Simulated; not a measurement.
CH₂BNO, SMILES `BOC#N`. The species carries charge 0 and has multiplicity 1.

Cartesian coordinates in Å:
```
B -0.519 -0.851 0.025
O 0.026 0.227 0.697
C 0.686 1.158 0.098
N 1.283 2.017 -0.383
H -0.378 -0.929 -1.154
H -1.098 -1.623 0.718
```

Problem. Give the diagnostics of a CCSD(T)/def2-TZVPP run (frozen core). (Estimate.)

Solution. Computed: T1 = 0.0155, largest single amplitude 0.027, largest double 0.048, (T) share of the correlation energy 4.3 %, 11 CCSD cycles. The RHF solution is stable towards an unrestricted one. T1 lies under the customary mark of 0.02 for closed shells.
